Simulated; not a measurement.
Exchange energies: the exact (Fock) value of the Kohn-Sham orbitals and density-functional approximations, as 100 (|E| - |E exact|)/|E exact|, negative where the magnitude is too small. Species: Mg+ [Ne] 3s1; Li2+ 1s1; No [Rn] 5f14 7s2; No2+ [Rn] 5f14; Sb [Kr] 4d10 5s2 5p3. Calculated with a radial shooting solver on a logarithmic mesh with Libxc functionals: non-relativistic Kohn-Sham, exchange-only B88, spin-polarised, spherical densities, point nucleus. Every spin shell is full or empty, so the densities are truly spherical. Functionals are evaluated on that one density, not self-consistently.

| functional | Mg+ | Li2+ | No | No2+ | Sb |
|---|---|---|---|---|---|
| exact (hartree) | -15.8112 | -0.932651 | -511.660 | -511.455 | -163.713 |
| LDA | -8.56 | -14.17 | -3.36 | -3.36 | -4.82 |
| PBE | -0.43 | -1.96 | -0.29 | -0.29 | -0.43 |
| PBEsol | -3.62 | -6.23 | -1.58 | -1.59 | -2.26 |
| RPBE | +0.26 | -0.27 | -0.19 | -0.20 | -0.24 |
| OPTX | +0.07 | -0.51 | +2.22 | +2.22 | +1.24 |
| AM05 | -7.34 | -10.95 | -3.20 | -3.20 | -4.50 |
| EV93 | +1.85 | +3.87 | -0.53 | -0.53 | -0.32 |
| APBE | +0.79 | -0.41 | +0.24 | +0.23 | +0.30 |
| TPSS | +0.44 | +0.07 | -0.44 | -0.45 | -0.30 |
| revTPSS | -0.17 | +0.06 | -0.84 | -0.85 | -0.93 |
| MS2 | +0.33 | +0.09 | -0.64 | -0.65 | -0.59 |
| Tao-Mo | +0.16 | +0.10 | -0.78 | -0.79 | -0.81 |
| TASK | -2.73 | +0.07 | -1.63 | -1.62 | -2.23 |
| MVS | -0.08 | +0.08 | +0.05 | +0.06 | +0.07 |

Run times: 5 timed runs behind this needed 0.06 to 0.32 s of wall time each (median 0.21 s), on one thread (processor not recorded).
